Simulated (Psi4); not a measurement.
Cl$_{2}$Ni, triplet, geometry from GFN2-xTB (such geometries of metal compounds can be far from the true shape). Base run: B3LYP/aug-cc-pVDZ in Psi4.

Psi4 was given this input:
```
memory 2 GB

molecule mol {
0 3
Ni    0.000000    0.000000    0.000000
Cl    0.000000    0.000000    1.934826
Cl   -0.000000   -0.000000   -1.934826
}

set {
  basis aug-cc-pvdz
  reference uks
}

energy('b3lyp')
print_variables()
```

Each row names what was changed in the base input (with any setting that the change needs).

```json
[
 {"change": "base", "ΔE vs base (kcal/mol)": "0.000", "<S^2>": "2.008", "SCF cycles": "12", "outcome": "converged"},
 {"change": "charge = 0; multiplicity = 5", "ΔE vs base (kcal/mol)": "147.7", "<S^2>": "6.009", "SCF cycles": "33", "outcome": "converged"},
 {"change": "charge = 1; multiplicity = 2", "ΔE vs base (kcal/mol)": "-", "<S^2>": "-", "SCF cycles": "-", "outcome": "not converged"},
 {"change": "charge = 2; multiplicity = 3", "ΔE vs base (kcal/mol)": "…", "<S^2>": "…", "SCF cycles": "16", "outcome": "converged"},
 {"change": "charge = 1; multiplicity = 4", "ΔE vs base (kcal/mol)": "257.9", "<S^2>": "3.763", "SCF cycles": "16", "outcome": "converged"},
 {"change": "charge = 0; multiplicity = 1", "ΔE vs base (kcal/mol)": "36.08", "<S^2>": "0.000", "SCF cycles": "12", "outcome": "converged"},
 {"change": "charge = -1; multiplicity = 2", "ΔE vs base (kcal/mol)": "-61.23", "<S^2>": "0.756", "SCF cycles": "13", "outcome": "converged"},
 {"change": "charge = 0; multiplicity = 7", "ΔE vs base (kcal/mol)": "…", "<S^2>": "…", "SCF cycles": "15", "outcome": "converged"}
]
```

What belongs in the gaps?


- charge = 2; multiplicity = 3, ΔE vs base (kcal/mol): 687.2
- charge = 2; multiplicity = 3, <S^2>: 2.151
- charge = 0; multiplicity = 7, ΔE vs base (kcal/mol): 318.2
- charge = 0; multiplicity = 7, <S^2>: 12.009

Open shells are given as the SCF converged; they aren't shown to be the lowest states, and a large step between rows can be another state.

All states are at the same geometry, so the differences are vertical. Another spin state of an ion may lie lower. Anions depend strongly on diffuse functions, and one that lies above the neutral species isn't bound at this level. A row whose <S^2> is well above S(S+1) is a mixture of spin states.
